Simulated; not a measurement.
The numbers below are computed, except where a source is named.
Species: Tb. Configuration: [Xe] 4f9 6s2.

Level of theory: Dirac Kohn-Sham, BLYP, spin-unpolarised, spherical densities, point nucleus; open shells are shared between the two j in proportion to 2j + 1 (a radial shooting solver on a logarithmic mesh with Libxc functionals).

Energy parts (Ry):
total: -23439.4147
kinetic: 25640.0368
electron-nucleus: -57704.8013
Hartree: 9141.4885
exchange-correlation: -516.1388

Orbitals (lengths in bohr, moments of r in powers of bohr; <r^-3> diverges for s and p1/2):
| orbital | occ. | eigenvalue (Ry) | <r^-3> | <r^2> | <1/r> | small-component weight |
|---|---|---|---|---|---|---|
| 1s1/2 | 2 | -3808.096 | - | 0.0006314 | 73.13 | 5.88e-02 |
| 2s1/2 | 2 | -630.9184 | - | 0.009827 | 17.48 | 1.30e-02 |
| 2p1/2 | 2 | -599.5510 | - | 0.007123 | 17.46 | 1.31e-02 |
| 2p3/2 | 4 | -544.6550 | 10450 | 0.008353 | 15.35 | 1.21e-02 |
| 3s1/2 | 2 | -139.9031 | - | 0.06538 | 6.378 | 4.14e-03 |
| 3p1/2 | 2 | -126.2707 | - | 0.06080 | 6.293 | 4.08e-03 |
| 3p3/2 | 4 | -114.9397 | 2231 | 0.06781 | 5.760 | 3.81e-03 |
| 3d3/2 | 4 | -91.46169 | 376.1 | 0.05394 | 5.640 | 3.69e-03 |
| 3d5/2 | 6 | -88.98941 | 333.0 | 0.05589 | 5.508 | 3.61e-03 |
| 4s1/2 | 2 | -27.68254 | - | 0.3311 | 2.665 | 1.32e-03 |
| 4p1/2 | 2 | -22.34398 | - | 0.3479 | 2.558 | 1.24e-03 |
| 4p3/2 | 4 | -19.81839 | 497.8 | 0.3867 | 2.375 | 1.14e-03 |
| 4d3/2 | 4 | -11.03148 | 71.26 | 0.4431 | 2.154 | 9.71e-04 |
| 4d5/2 | 6 | -10.57541 | 62.13 | 0.4586 | 2.109 | 9.44e-04 |
| 4f5/2 | 3.85714 | -0.23821 | 8.426 | 1.134 | 1.517 | 5.36e-04 |
| 4f7/2 | 5.14286 | -0.18058 | 8.054 | 1.213 | 1.492 | 5.22e-04 |
| 5s1/2 | 2 | -3.46706 | - | 1.986 | 1.005 | 2.71e-04 |
| 5p1/2 | 2 | -2.03488 | - | 2.577 | 0.8778 | 2.10e-04 |
| 5p3/2 | 4 | -1.71318 | 62.04 | 2.963 | 0.8112 | 1.84e-04 |
| 5d3/2 | 0 | -0.09474 | 2.262 | 14.69 | 0.4114 | 4.77e-05 |
| 5d5/2 | 0 | -0.08115 | 1.823 | 16.45 | 0.3913 | 4.31e-05 |
| 6s1/2 | 2 | -0.26330 | - | 19.64 | 0.3039 | 2.66e-05 |
| 6p1/2 | 0 | -0.08674 | - | 39.91 | 0.2150 | 1.27e-05 |
| 6p3/2 | 0 | -0.07191 | 2.851 | 46.63 | 0.1988 | 1.09e-05 |

The highest occupied level is 4f7/2 at -2.457 eV. Summed over all electrons, <r^2> = 79.43 bohr^2, which gives a Langevin (diamagnetic) susceptibility term of -62.9 x 10^-6 cm^3/mol. For comparison, the ionisation energy in NIST's Atomic Spectra Database is 5.864 eV (measured). In exact Kohn-Sham theory the highest level is minus the ionisation energy, but local and semilocal functionals leave it too shallow, through self-interaction and a potential that decays too fast; potentials with the right tail come closer. The density falls to 0.001 e/bohr^3 at r = 5.17 bohr.

Beside tabulated values, note that spin-unpolarised runs miss the spin-polarisation part of the exchange energy of open shells.

Timing: the calculation behind this took 0.26 s on one thread (processor not recorded).
